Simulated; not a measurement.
All-electron atom: the rubidium ion Rb3+ in [Ar] 3d10 4s2 4p4 (the NIST ground configuration). Calculated with a radial shooting solver on a logarithmic mesh with Libxc functionals: scalar-relativistic Kohn-Sham, BLYP, spin-polarised, spherical densities, point nucleus; open shells are filled with parallel spins first (spin-orbit coupling, left out, can overturn this in heavy ions).

Local quantities along the radius. ELF = 1/(1 + alpha^2) is the electron localisation function; alpha = (tau - tau_W)/tau_unif compares the Pauli kinetic energy density with that of the uniform gas (summed over spins). tau is taken from the large components.

r (bohr)    ELF    alpha
0.001547  1.000  0.01998
0.002015  1.000  0.02016
0.002624  1.000  0.02082
0.003417  1.000  0.02207
0.004413  0.999  0.02407
0.005747  0.999  0.02733
0.007483  0.999  0.03251
0.009666  0.998  0.04066
0.01259   0.997  0.05501
0.01639   0.993  0.08155
0.02134   0.982   0.1352
0.02757   0.942   0.2488
0.0359    0.788   0.5186
0.04674   0.471    1.059
0.06086   0.300    1.527
0.07862   0.409    1.203
0.1024    0.673   0.6973
0.1333    0.784   0.5253
0.1736    0.654   0.7281
0.2242    0.315    1.475
0.292     0.332    1.417
0.3802    0.670   0.7017
0.4911    0.779   0.5329
0.6395    0.647   0.7394
0.8327    0.272    1.637
1.084     0.296    1.542
1.401     0.738   0.5963
1.824     0.819   0.4697
2.375     0.600   0.8167
3.092     0.148    2.400
3.994     0.008    11.43
5.201     0.000    112.7

On this mesh the ELF has minima near r = 0.061, 0.26, 0.95 bohr, which separate the shells, and maxima near 0.13 (0.78), 0.49 (0.78), 1.6 (0.82).

Time and hardware: the calculation behind this needed 0.17 s on one thread (processor not recorded).
